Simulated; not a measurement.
Values are calculated unless marked as measured or tabulated.
Hg4+, 76 electrons, occupied as [Xe] 4f14 5d8 (the NIST ground configuration). Code: a radial shooting solver on a logarithmic mesh with Libxc functionals. Model: Dirac Kohn-Sham, BLYP, spin-unpolarised, spherical densities, point nucleus; open shells fill j = l - 1/2 first.

Unscreened Slater integrals over Kohn-Sham orbitals (eV). Large and small components are both included.

\begin{tabular}{lr}
integral & value \\ \hline
F0(5d5/2,5d5/2) & 18.034 \\
F2(5d5/2,5d5/2) & 9.4858 \\
F4(5d5/2,5d5/2) & 6.3404 \\
F0(5d5/2,5d3/2) & 18.295 \\
F2(5d5/2,5d3/2) & 9.6146 \\
G2(5d5/2,5d3/2) & 9.6008 \\
G4(5d5/2,5d3/2) & 6.4195 \\
F0(5d5/2,5p3/2) & 20.092 \\
F2(5d5/2,5p3/2) & 10.206 \\
G1(5d5/2,5p3/2) & 12.500 \\
G3(5d5/2,5p3/2) & 7.7786 \\
F0(5d5/2,5p1/2) & 20.670 \\
G3(5d5/2,5p1/2) & 7.1499 \\
F0(5d3/2,5d3/2) & 18.571 \\
F2(5d3/2,5d3/2) & 9.7656 \\
F0(5d3/2,5p3/2) & 20.476 \\
F2(5d3/2,5p3/2) & 10.520 \\
G1(5d3/2,5p3/2) & 13.068 \\
G3(5d3/2,5p3/2) & 8.1336 \\
F0(5d3/2,5p1/2) & 21.099 \\
G1(5d3/2,5p1/2) & 12.184 \\
F0(5p3/2,5p3/2) & 23.222 \\
F2(5p3/2,5p3/2) & 12.535 \\
F0(5p3/2,5p1/2) & 24.212 \\
G2(5p3/2,5p1/2) & 12.698 \\
F0(5p1/2,5p1/2) & 25.397 \\
\end{tabular}

Timing: the run behind this took 0.16 s on one thread (processor not recorded).
